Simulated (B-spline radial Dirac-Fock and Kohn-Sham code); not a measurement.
## Compton profile of Md³⁺

System: the Md³⁺ ion, configuration [Rn] 5f10 6d2 (not the ground configuration).

Level of theory: the impulse approximation on Dirac-Fock orbitals of the configuration average with a finite nucleus; an atomic code on a B-spline grid. pz is in atomic units of momentum; subshell profiles are per electron, for a selection of subshells; open shells are spread over both j values by their weights.

```
 pz   J total   J 3p1/2   J 5f7/2   J 6d5/2
  0     9.693    0.0293     0.131     0.374
0.2     9.650    0.0293     0.131     0.374
0.3     9.592    0.0293     0.131     0.374
0.4     9.504    0.0293     0.131     0.372
0.5     9.381    0.0293     0.131     0.367
0.6     9.217    0.0293     0.131     0.358
0.8     8.767    0.0293     0.130     0.320
  1     8.196    0.0293     0.130     0.261
1.2     7.585    0.0293     0.129     0.193
1.4     7.015    0.0293     0.128     0.132
1.6     6.526    0.0293     0.126    0.0838
1.8     6.127    0.0293     0.122    0.0508
  2     5.800    0.0293     0.117    0.0300
2.5     5.152    0.0293     0.102   0.00962
  3     4.558    0.0292    0.0825   0.00677
  4     3.426    0.0291    0.0468   0.00595
  5     2.621    0.0288    0.0229   0.00326
  7     1.854    0.0274   0.00455  0.000645
 10     1.226    0.0236   0.00193  0.000469
 15    0.6248    0.0142   0.00128  0.000100
 20    0.3614   0.00644  0.000474  3.98e-05
 30    0.1488   0.00129  5.03e-05  2.62e-05
 40   0.07313   0.00103  6.16e-06  8.70e-06
 60   0.02452  0.000663    < 1e-6    < 1e-6
100  0.006141  0.000126    < 1e-6    < 1e-6
```

J(0) = 9.693. The 6p3/2 subshell gives the largest part, 15 %.

Mean momentum ⟨p⟩ by subshell (a.u.): 1s1/2 135, 2s1/2 47.9, 2p1/2 61.5, 2p3/2 46.2, 3s1/2 23.2, 3p1/2 27.6, 3p3/2 23.0, 3d3/2 27.6, 3d5/2 26.4, 4s1/2 12.5, 4p1/2 14.1, 4p3/2 12.2, 4d3/2 13.8, 4d5/2 13.3, 4f5/2 14.8, 4f7/2 14.5, 5s1/2 6.50, 5p1/2 7.02, 5p3/2 6.13, 5d3/2 6.34, 5d5/2 6.09, 5f5/2 5.31, 5f7/2 5.18, 6s1/2 2.84, 6p1/2 2.91, 6p3/2 2.41, 6d3/2 1.98, 6d5/2 1.88.

Values without a named source are computed, but for edge energies of neutral atoms, which are taken from tables.
